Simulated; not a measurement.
Reaction (formal exchange of groups at the Hf–N bond): `[NH2][Hf]([OH])([OH])[F]` + `C#C` → `C#[C][Hf]([OH])([OH])[F]` + NH₃

Computed with an electronic-structure code on PBE0-D4/def2-TZVP structures; ΔE is electronic, products minus reactants. CBS: MP2 limit from def2 TZ/QZ plus the TZ coupled-cluster correction, frozen cores. This one scheme is used for every species. Functionals use def2-TZVPP. def2 core potentials past Kr. For Hf outer-core shells are correlated without core-valence functions, which leaves a few kJ/mol of doubt a bond. One conformer a species, not always the lowest.

| level | ΔE (kcal/mol) |
| --- | --- |
| PBE-D4 | 4.8 |
| r2SCAN-D4 | 4.9 |
| r2SCAN | 4.9 |
| CCSD(T)/def2-TZVPP | 4.2 |

Question: What does CCSD(T)/CBS give? (Best estimate.)

Answer: The calculation gave: +5.3 kcal/mol. The listed levels differ from it by -0.5, -0.4, -0.4, -1.1 kcal/mol.

Largest T1 diagnostic among the species: 0.016.

CCSD(T)/CBS has its own doubt, a few kJ/mol and more with outer-core shells, so smaller differences from it don't rank the levels.

Wall-clock times of runs on species here: PBE0-D4/def2-TZVP relaxation (4 runs), 2.4 to 51 s each. They ran on 2 to 4 threads of AMD EPYC 7R13 or Arm Neoverse V2 (where recorded), plus one NVIDIA H100 GPU for one of the runs. Some shared hosts and GPUs; development build.
